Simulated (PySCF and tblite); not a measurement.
The numbers below are computed, except where a source is named.
C₆H₇F, numbered as in [CH:1]#[C:2]/[CH:3]=[C:4](\[F:5])[CH2:6][CH3:7].

First level. Geometries GFN2-xTB; weights from B3LYP-D3(BJ)/def2-SVP (IEF-PCM, dimethylsulfoxide) energies and GFN2-xTB thermal corrections, with symmetry numbers and mirror pairs. Conformers within 2.5 kcal/mol (GFN2-xTB free energy) were kept, 5 at most. GIAO shieldings: B97-2/pcSseg-1 (IEF-PCM, dimethylsulfoxide). Shifts are against TMS (¹H), TMS (¹³C) at the same level. (PySCF 2.14, tblite 0.8.)

It gives, at 298.15 K, with 2 conformers (largest weight 54 %): ¹H: 5.12 (H3, 1H), 3.14 (H1, 1H), 2.53 (H6, 2H), 1.22 (H7, 3H) ppm. ¹³C: 187.7 (C4), 89.2 (C1), 87.8 (C3), 79.9 (C2), 32.0 (C6), 14.2 (C7) ppm.

Second level: GFN2-xTB geometries, energies BP86-D3(BJ)/def2-SVPD (IEF-PCM, water), shieldings HF/pcSseg-1 (IEF-PCM, water), on up to 5 of the same conformers.

Question: How do the averaged shifts change?

Answer: 
| signal | first | second | change (ppm) |
| --- | --- | --- | --- |
| H1 | 3.14 | 3.70 | 0.56 |
| H3 | 5.12 | 5.13 | 0.00 |
| H6 | 2.53 | 2.49 | -0.04 |
| H7 | 1.22 | 1.30 | 0.08 |
| C1 | 89.2 | 95.3 | 6.1 |
| C2 | 79.9 | 74.9 | -5.0 |
| C3 | 87.8 | 89.5 | 1.7 |
| C4 | 187.7 | 188.2 | 0.5 |
| C6 | 32.0 | 27.6 | -4.4 |
| C7 | 14.2 | 12.9 | -1.3 |

The largest weight becomes 65 %.

Shifts are unscaled: against experiment ¹³C can be off by 15 ppm or more and ¹H by 0.8 ppm.

Time and hardware: of two timed runs behind this (inputs of 14 atoms), the shorter needed 35 s of wall time and the longer 82 s, on one thread of Intel Xeon 6975P-C. The hosts were shared with other jobs.
